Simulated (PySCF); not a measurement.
Compound: CrH4 (triplet state).
Geometry (PBE0-D3(BJ)/def2-SVP, Å), atoms numbered from 1 in this order:
```xyz
5
CrH4 angstrom
Cr     0.014   -0.023   -0.012
H      0.006   -0.049    1.576
H      1.515   -0.043   -0.530
H     -0.704    1.296   -0.524
H     -0.756   -1.292   -0.572
```

Identity: `[H][Cr]([H])([H])[H]` [triplet].

The calculation used PySCF 2.14.0, UKS PBE0, def2-TZVP with uncontracted s and p shells and three added tight s functions on Cr, pcH-1 on H, non-relativistic, mean-field spin-orbit, GIAO. Isolated species at its PBE0-D3(BJ)/def2-SVP geometry, gas phase.

Output of the driver script. Atoms in this output count from 0.

```
starts in def2-SVP, energy above the lowest (Eh): 0.00000 0.00000 0.00000 0.00000 0.00000
UKS, coarse grid
  cycle   1  E = -1037.49015196  |g| = 8.25e+00
  cycle   2  E = -998.39095136  |g| = 7.25e+00
  cycle   3  E = -1030.29525685  |g| = 7.54e+00
  cycle   4  E = -1033.58727644  |g| = 6.60e+00
  cycle   5  E = -1039.94157020  |g| = 4.92e+00
  cycle   6  E = -1040.54712137  |g| = 4.69e+00
  cycle   7  E = -1041.80019174  |g| = 4.16e+00
  cycle   8  E = -1046.09251742  |g| = 1.07e+00
  cycle   9  E = -1046.40337095  |g| = 5.40e-01
  cycle  10  E = -1046.49798712  |g| = 6.54e-02
  cycle  11  E = -1046.50219625  |g| = 4.71e-02
  cycle  12  E = -1046.50455450  |g| = 2.07e-02
  cycle  13  E = -1046.50769998  |g| = 1.56e-02
  cycle  14  E = -1046.50944909  |g| = 3.09e-02
  cycle  15  E = -1046.50981519  |g| = 4.50e-03
  cycle  16  E = -1046.50990839  |g| = 2.08e-03
  cycle  17  E = -1046.50991195  |g| = 8.93e-04
UKS, final grid
  cycle   1  E = -1046.50992717  |g| = 3.05e-03
  cycle   2  E = -1046.50989027  |g| = 1.15e-02
  cycle   3  E = -1046.50993009  |g| = 1.47e-04
  cycle   4  E = -1046.50993012  |g| = 8.13e-05
  cycle   5  E = -1046.50993015  |g| = 1.31e-05
  cycle   6  E = -1046.50993015  |g| = 8.14e-06
internal stability: stable
E = -1046.50993015 Eh   <S^2> = 2.2405 (exact 2.0000)
g shifts (ppm)      1          2          3
  rmc          -756       -756       -756
  gc             67         67         67
  oz_so      -16098     -16022     -15971
  total      -16787     -16711     -16660
hyperfine (MHz)  atom isotope    a_iso     a_fc   dipolar eigenvalues
    0  53Cr      18.40      15.85     -0.09     -0.02      0.11
    1    1H    -155.12    -155.18    -25.20    -25.18     50.38
    2    1H    -155.21    -155.27    -25.16    -25.15     50.31
    3    1H    -154.94    -155.01    -25.22    -25.20     50.41
    4    1H    -155.02    -155.09    -25.21    -25.19     50.40
zero-field splitting (cm-1)  D = -0.0021  E = -0.0006  (spin-spin -0.0032, spin-orbit -0.0041)
```

**Question.** The SCF converged. Why should these EPR parameters still be doubted?

**Answer.** ⟨S²⟩ = 2.240 is 12 % above the exact 2.000: the determinant holds components of higher spin, so its spin density, and the couplings taken from it, aren't those of a pure triplet state. Most negative Mulliken spin populations: H3 (-0.23), H2 (-0.23) and H5 (-0.23), with atoms counted from 1. At the same geometry and basis B3LYP gives ⟨S²⟩ = 2.172, g_iso = 1.9865 (here 1.9856) and a(1H, atom 1 as the log counts) = -140.3 MHz (here -155.1, class means).

Time and hardware: of two timed runs behind this (inputs of 5 atoms), the shorter took 39 s of wall time and the longer 48 s, on one thread of Intel Xeon 6975P-C. The hosts were shared with other jobs.
